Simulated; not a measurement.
Results of a calculation; reference values are marked as such.
Species: N3+. Configuration: 1s1.75 2s2 2p0.25 (fractional occupations, a model configuration). Level of theory: scalar-relativistic Kohn-Sham, revPBE, spin-unpolarised, spherical densities, finite nucleus; Fermi nuclear charge, rms radius 2.5582 fm (a radial shooting solver on a logarithmic mesh with Libxc functionals).

Normalised radial functions P(r) = r R(r), r in bohr:

r	1s	2s
0.00719	0.2444	0.0682
0.008781	0.2951	0.0823
0.01073	0.3554	0.0991
0.013	0.4237	0.1181
0.01587	0.5071	0.1413
0.01939	0.6041	0.1682
0.02368	0.7158	0.1991
0.02869	0.8372	0.2326
0.03505	0.9779	0.2711
0.0428	1.1311	0.3125
0.05228	1.2930	0.3553
0.06335	1.4504	0.3954
0.07737	1.6071	0.4326
0.0945	1.7436	0.4599
0.1154	1.8443	0.4704
0.1399	1.8909	0.4571
0.1708	1.8715	0.4101
0.2086	1.7713	0.3205
0.2548	1.5883	0.1825
0.3088	1.3455	0.0040
0.3771	1.0483	-0.2219
0.4606	0.7429	-0.4695
0.5626	0.4704	-0.7093
0.6872	0.2606	-0.9025
0.8327	0.1267	-1.0039
1.017	0.0491	-0.9930
1.242	0.0149	-0.8633
1.517	0.0034	-0.6521
1.838	0.0006	-0.4305
2.245	0.0001	-0.2350
2.743	0.0000	-0.1035
3.35	0.0000	-0.0349

1s: eigenvalue -466.16 eV, 0 radial nodes, <r> = 0.226 bohr, 90 % of the charge inside 0.404 bohr. 2s: eigenvalue -70.090 eV, 1 radial node at r = 0.310 bohr, <r> = 1.08 bohr, 90 % of the charge inside 1.67 bohr.

Time and hardware: the run behind this needed 0.04 s of wall time on one thread (processor not recorded).
